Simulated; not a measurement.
**Ring closure by c–h transfer**

Start structure (CH6GaNO, closed shell), relaxed at PBE0-D4/def2-TZVP:

```xyz
10
angstrom
Ga 0.2948 0.3466 1.2890
N 1.6257 -0.5794 0.4811
O -1.1561 0.6500 0.2910
C -1.2570 0.1997 -1.0322
H -0.4787 0.6238 -1.6818
H 0.3205 0.8795 2.7390
H 1.5808 -0.9148 -0.4656
H 2.4948 -0.8173 0.9259
H -2.2266 0.5068 -1.4367
H -1.1982 -0.8949 -1.1097
```

The step: CH₆GaNO ([CH3][O][GaH][NH2]) → CH₃GaO ([CH2]1[O][GaH]1) + NH₃ (still joined by a long Ga–N bond); bonds formed: Ga1–C4, N2–H5; bonds broken: C4–H5; bonds weakened to dative contacts: Ga1–N2. Computed with an electronic-structure code (basis: def2-TZVPP and def2-QZVPP); correlated methods freeze the cores. Filled d shells of the heavier atoms are correlated. The def2 sets are not built for correlating such inner shells, so the correlated values are less sure here. Extrapolation: Hartree–Fock as exp(−7.88 √X), correlation as X^−2.97. Energies below are by CCSD(T) at an estimated basis limit (MP2 extrapolated from triple and quadruple zeta, plus CCSD(T) − MP2 in triple zeta).

(1) What are the electronic barrier and the energy of the step, from the start structure to the end structure? (An estimate is asked for; the value comes from the calculation.)

No T1 diagnostic of these runs exceeds 0.017.

## Answers

(1) The calculation gives: Barrier 276.2 kJ/mol; step energy 145.0 kJ/mol (uphill); reverse barrier, their difference, 131.2 kJ/mol. Barrier and step energy count from the start structure, the reverse barrier from the end structure.

The saddle point: One imaginary mode of 1549i cm⁻¹.
```tsv
pair	start (Å)	saddle (Å)	end (Å)
Ga1–C4	2.80	2.11	1.92
N2–H5	3.25	1.28	1.01
Ga1–N2	1.81	1.98	2.11
C4–H5	1.10	1.54	3.43
```

Zero-point energy (harmonic, PBE0-D4): ZPE is 193.5 kJ/mol at the start and 182.3 kJ/mol at the saddle, so the barrier goes from 276.2 to 265.1 kJ/mol.

Labels in which every atom is bracketed show which atoms are joined, not bond orders.

For scale, one of the runs: CCSD(T)/def2-TZVPP, 225 basis functions, launched by `dft run in.yaml --threads 4 --pin off --events-out ev --progress --plain --max-ram 9574MiB`. Time: 2.4 min of wall clock on 4 CPU threads of an Arm Neoverse V1; the host was shared. Peak host memory: 3.8 GiB.
